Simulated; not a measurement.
Reactions of `NCO[SiH3]`.

Program: an electronic-structure code. Geometries: PBE0-D4/def2-TZVP. ΔE: electronic, gas phase. CCSD(T)/CBS is the MP2 limit (def2-TZVPP, def2-QZVPP) plus CCSD(T) − MP2 in def2-TZVPP, frozen cores. This one scheme is used for every species. Functionals use def2-TZVPP. B3LYP here is the variant with VWN-RPA as its local correlation; programs differ in this. For Ge outer-core shells are correlated without core-valence functions, which leaves a few kJ/mol of doubt a bond. Scalar relativity is left out up to krypton. Each species was taken in one conformer, which may not be the lowest.

| reaction | CCSD(T)/CBS(def2) (eV) |
| --- | --- |
| `NCO[SiH3]` + H₂ → `CO[SiH3]` + NH₃ | ? |
| `NCO[SiH3]` + CH₃OH → `COCN` + `O[SiH3]` | -0.13 |
| `NCO[SiH3]` + `[NH2][GeH3]` → `N[CH2][GeH2][NH2]` + `O[SiH3]` | -0.39 |
| `NCO[SiH3]` + `CC` → `CCCO[SiH3]` + NH₃ | -0.17 |

Q: Fill in the missing values. (An estimate is asked.)

A: The calculation gave: `NCO[SiH3]` + H₂ → `CO[SiH3]` + NH₃: -0.64 eV.

Largest T1 diagnostic: 0.011, for `NCO[SiH3]`.

Wall-clock times of runs on species here: CCSD(T)/def2-QZVPP single point (5 runs), 0.15 s to 4.8 min each. They ran on 2 threads of AMD EPYC 7R13 (where recorded), plus one NVIDIA H100 GPU for one of the runs. Some shared hosts and GPUs; development build.
